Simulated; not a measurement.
Reactions of Cl$_{2}$F$_{2}$Hf (`[F][Hf]([F])([Cl])[Cl]`).

Calculated with an electronic-structure code (gas phase, PBE0-D4/def2-TZVP geometries, no zero-point term in ΔE). CBS: MP2 limit from def2 TZ/QZ plus the TZ coupled-cluster correction, frozen cores. This one scheme is used for every species. Functionals use def2-TZVPP. Elements past krypton have def2 core potentials. For Br, Ge, Hf, I, In, Ta, Zr outer-core shells are correlated without core-valence functions, which leaves a few kJ/mol of doubt a bond. Scalar relativity is left out up to krypton. One conformer a species, not always the lowest.

```csv
reaction,B2PLYP (kJ/mol),CCSD(T)/CBS(def2) (kJ/mol)
`[F][Hf]([F])([Cl])[Cl]` + `N[SiH](O)CCl` → `[NH2][Hf]([F])([Cl])[Cl]` + `O[SiH](F)CCl`,18,16
`[F][Hf]([F])([Cl])[Cl]` + `CC(C)Cc1ccccc1` → `[F][Hf]([F])([Cl])[c]1ccccc1` + `CC(C)CCl`,218,219
`[F][Hf]([F])([Cl])[Cl]` + `[Cl][InH2]` → `[F][Hf]([Cl])([Cl])[Cl]` + `[F][InH2]`,73,70
`[F][Hf]([F])([Cl])[Cl]` + `[O]=[Ta]([OH])([F])[F]` → `[OH][Hf]([F])([Cl])[Cl]` + `[O]=[Ta]([F])([F])[F]`,15,14
`[F][Hf]([F])([Cl])[Cl]` + `C#CBN=C` → `C#[C][Hf]([F])([Cl])[Cl]` + `C=NBF`,75,72
`[F][Hf]([F])([Cl])[Cl]` + `SBCl` → `[F][Hf]([F])([SH])[Cl]` + `ClBCl`,63,63
`[F][Hf]([F])([Cl])[Cl]` + `C#[C][GeH2][C]#C` → `C#[C][Hf]([F])([Cl])[Cl]` + `C#[C][GeH2][F]`,103,105
`[F][Hf]([F])([Cl])[Cl]` + `CCCCNC(C)C` → `CC(C)[NH][Hf]([F])([Cl])[Cl]` + `CCCCF`,98,97
`[F][Hf]([F])([Cl])[Cl]` + `[Br][Zr]([Br])([Br])[Br]` → `[F][Hf]([F])([Cl])[Br]` + `[Cl][Zr]([Br])([Br])[Br]`,2,2
`[F][Hf]([F])([Cl])[Cl]` + `CC(I)CF` → `[F][Hf]([F])([Cl])[I]` + `CC(Cl)CF`,21,24
```

Largest T1 diagnostic: 0.020, for `[O]=[Ta]([F])([F])[F]`.

Wall-clock times of runs on species here (4 to 25 atoms): PBE0-D4/def2-TZVPP single point (30 runs), 0.8 to 20 s each on 2 to 4 threads, plus one NVIDIA H100 GPU for 4 of the runs; PBE0-D4/def2-TZVP vibrational analysis (25 runs), 5.5 s to 5 min each on 2 to 4 threads, plus one NVIDIA H100 GPU for 4 of the runs. They ran on various AMD EPYC, Arm Neoverse and Intel Xeon processors (where recorded). Some hosts and some GPUs were shared, so the times are rough. The program was a development build.
